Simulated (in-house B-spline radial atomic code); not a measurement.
Configurations of Pa IX (Pa8+), with energies counted from [Xe] 4f14 5d10 6s2 6p3. All numbers are computed (Dirac-Hartree-Fock, average of configuration; Fermi nucleus of rms radius 5.69952 fm) with an all-electron radial atomic-structure program (B-spline basis), not measured. Energies include first-order Breit, QED and recoil terms.

Occupations are held fixed; configurations that lie above the ionisation limit could autoionise.

```json
{"configuration": "[Xe] 4f14 5d10 6s1 6p3 9g1", "E - E(ref) (eV)": "129.99", "highest orbital": "9g7/2", "its <r> (bohr)": "11.56"}
{"configuration": "[Xe] 4f14 5d9 6s2 6p3 6g1", "E - E(ref) (eV)": "171.92", "highest orbital": "6g7/2", "its <r> (bohr)": "4.31"}
{"configuration": "[Xe] 4f13 5d10 6s2 6p3 8s1", "E - E(ref) (eV)": "430.05", "highest orbital": "8s1/2", "its <r> (bohr)": "4.049"}
{"configuration": "[Xe] 4f13 5d10 6s2 6p3 7g1", "E - E(ref) (eV)": "451.97", "highest orbital": "7g7/2", "its <r> (bohr)": "6.343"}
{"configuration": "[Xe] 4f13 5d10 6s2 6p3 9g1", "E - E(ref) (eV)": "461.65", "highest orbital": "9g7/2", "its <r> (bohr)": "11.45"}
{"configuration": "[Xe] 4f13 5d10 6s2 6p3 10g1", "E - E(ref) (eV)": "464.45", "highest orbital": "10g7/2", "its <r> (bohr)": "14.51"}
{"configuration": "[Kr] 4d9 4f14 5s2 5p6 5d10 5g1 6s2 6p3", "E - E(ref) (eV)": "795.13", "highest orbital": "5g7/2", "its <r> (bohr)": "2.627"}
```

(1) Order these further configurations by energy, lowest first.
A. [Xe] 4f14 5d9 6s2 6p3 7f1
B. [Xe] 4f14 5d10 5f1 6s1 6p3
C. [Xe] 4f14 5d10 6s1 6p3 7g1
D. [Kr] 4d9 4f14 5s2 5p6 5d10 6s2 6p3 9s1
E. [Kr] 4d9 4f14 5s2 5p6 5d10 6s2 6p3 8s1

(2) How far above the reference does [Xe] 4f14 5d10 6s2 6p2 9s1 lie?

(3) How far above the reference does [Xe] 4f14 5d10 6s1 6p3 8g1 lie?

(4) How far above the reference does [Xe] 4f14 5d9 6s2 6p3 8g1 lie?

Answers

(1) B (42.674 eV), C (120.41 eV), A (168.55 eV), E (795.89 eV), D (810.39 eV).

(2) 84.611 eV; its least bound orbital is 9s1/2 with <r> = 5.918 bohr.

(3) 126.09 eV; its least bound orbital is 8g7/2 with <r> = 8.823 bohr.

(4) 186.42 eV; its least bound orbital is 8g7/2 with <r> = 8.75 bohr.

Time and hardware: 16 timed runs behind this took 1.5 to 2.2 s of wall time each (median 1.9 s), on one thread (processor not recorded).
